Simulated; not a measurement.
The numbers below are computed, except where a source is named.
All-electron atom: Al2+ in [He] 2s2 2p5 3s1 3p1 (not the ground configuration).

Code: a radial shooting solver on a logarithmic mesh with Libxc functionals. Model: scalar-relativistic Kohn-Sham, PBE, spin-polarised, spherical densities, point nucleus; open shells are filled with parallel spins first.

Energy parts (hartree):
total: -238.88572
kinetic: 239.39739
electron-nucleus: -557.50982
Hartree: 96.50556
exchange-correlation: -17.27885

Orbitals (lengths in bohr, moments of r in powers of bohr; r(90%) holds 90 % of the orbital's charge):
[
 {"orbital": "1s up", "occ.": "1", "eigenvalue (hartree)": "-57.33677", "<r^2>": "0.01946", "<r>": "0.1202", "r(90%)": "0.215", "<1/r>": "12.63"},
 {"orbital": "1s down", "occ.": "1", "eigenvalue (hartree)": "-57.27336", "<r^2>": "0.01942", "<r>": "0.1201", "r(90%)": "0.215", "<1/r>": "12.64"},
 {"orbital": "2s up", "occ.": "1", "eigenvalue (hartree)": "-5.45610", "<r^2>": "0.4376", "<r>": "0.6058", "r(90%)": "0.952", "<1/r>": "2.418"},
 {"orbital": "2s down", "occ.": "1", "eigenvalue (hartree)": "-5.33332", "<r^2>": "0.4415", "<r>": "0.6085", "r(90%)": "0.956", "<1/r>": "2.404"},
 {"orbital": "2p up", "occ.": "3", "eigenvalue (hartree)": "-4.07436", "<r^2>": "0.4076", "<r>": "0.5698", "r(90%)": "0.953", "<1/r>": "2.308"},
 {"orbital": "2p down", "occ.": "2", "eigenvalue (hartree)": "-3.94042", "<r^2>": "0.4136", "<r>": "0.5739", "r(90%)": "0.961", "<1/r>": "2.294"},
 {"orbital": "3s up", "occ.": "1", "eigenvalue (hartree)": "-1.07288", "<r^2>": "4.569", "<r>": "2.001", "r(90%)": "2.96", "<1/r>": "0.6812"},
 {"orbital": "3p up", "occ.": "1", "eigenvalue (hartree)": "-0.80052", "<r^2>": "5.752", "<r>": "2.233", "r(90%)": "3.36", "<1/r>": "0.6000"},
 {"orbital": "3d up", "occ.": "0", "eigenvalue (hartree)": "-0.45242", "<r^2>": "9.155", "<r>": "2.791", "r(90%)": "4.36", "<1/r>": "0.4342"},
 {"orbital": "4s up", "occ.": "0", "eigenvalue (hartree)": "-0.37217", "<r^2>": "23.68", "<r>": "4.590", "r(90%)": "6.54", "<1/r>": "0.2967"}
]

The highest occupied level is 3p up at -21.783 eV. Spin moment in Bohr magnetons: 3. The density falls to 0.001 e/bohr^3 at r = 3.62 bohr. Summed over all electrons, <r^2> = 13.29 bohr^2, which gives a Langevin (diamagnetic) susceptibility term of -10.5 x 10^-6 cm^3/mol.

Run on one thread of a shared host, so times are rough (Arm Neoverse V1): 0.13 s of CPU time, 0.13 s wall, 14 iterations on 2486 mesh points.
